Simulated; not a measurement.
All-electron atom: the dubnium ion Db6+ in [Rn] 5f12 7d1 (not the ground configuration).

All-electron calculation, scalar-relativistic Kohn-Sham, BLYP, spin-polarised, spherical densities, finite nucleus; open shells are filled with parallel spins first (spin-orbit coupling, left out, can overturn this in heavy ions); Fermi nuclear charge, rms radius 5.96 fm (estimated from 0.836 A^(1/3) + 0.57 fm). Program: a radial shooting solver on a logarithmic mesh with Libxc functionals.

Energy parts (hartree):
part                        energy
total                  -39439.4526
kinetic                 49644.0451
electron-nucleus      -102499.8274
Hartree                 14017.6376
exchange-correlation     -601.3079

Orbitals (lengths in bohr, moments of r in powers of bohr; <r^-3> diverges for s and p1/2):
orbital	occ.	eigenvalue (hartree)	<r^-3>	<r>
1s up	1	-5943.503	-	0.01105
1s down	1	-5943.503	-	0.01105
2s up	1	-1175.721	-	0.04635
2s down	1	-1175.720	-	0.04635
2p up	3	-922.2870	85380	0.04520
2p down	3	-922.2859	85380	0.04520
3s up	1	-311.5174	-	0.1202
3s down	1	-311.5021	-	0.1202
3p up	3	-243.1541	21850	0.1279
3p down	3	-243.1374	21850	0.1278
3d up	5	-195.7229	2102	0.1173
3d down	5	-195.7093	2103	0.1173
4s up	1	-87.83697	-	0.2572
4s down	1	-87.82687	-	0.2572
4p up	3	-65.63910	6151	0.2835
4p down	3	-65.63082	6150	0.2835
4d up	5	-47.56399	552.9	0.2927
4d down	5	-47.55457	552.9	0.2927
4f up	7	-29.89455	128.9	0.2805
4f down	7	-29.87971	128.9	0.2804
5s up	1	-23.58241	-	0.5149
5s down	1	-23.53911	-	0.5146
5p up	3	-16.33187	1667	0.5879
5p down	3	-16.27867	1670	0.5876
5d up	5	-9.95074	129.2	0.6699
5d down	5	-9.89301	129.4	0.6698
5f up	7	-4.05289	19.73	0.8481
5f down	5	-3.99764	19.67	0.8505
6s up	1	-6.14654	-	1.075
6s down	1	-6.10264	-	1.077
6p up	3	-4.24525	324.9	1.304
6p down	3	-4.21485	320.7	1.310
7d up	1	-1.34216	5.553	3.364

The highest occupied level is 7d up at -36.522 eV. Spin moment in Bohr magnetons: 3. The spin density at the nucleus is -16.84 e/bohr^3 (1s -0.10, 2s -3.75, 3s -20.69, 4s 19.81, 5s -56.76, 6s 44.64).

The run behind this took 0.38 s of wall time on one thread (processor not recorded).
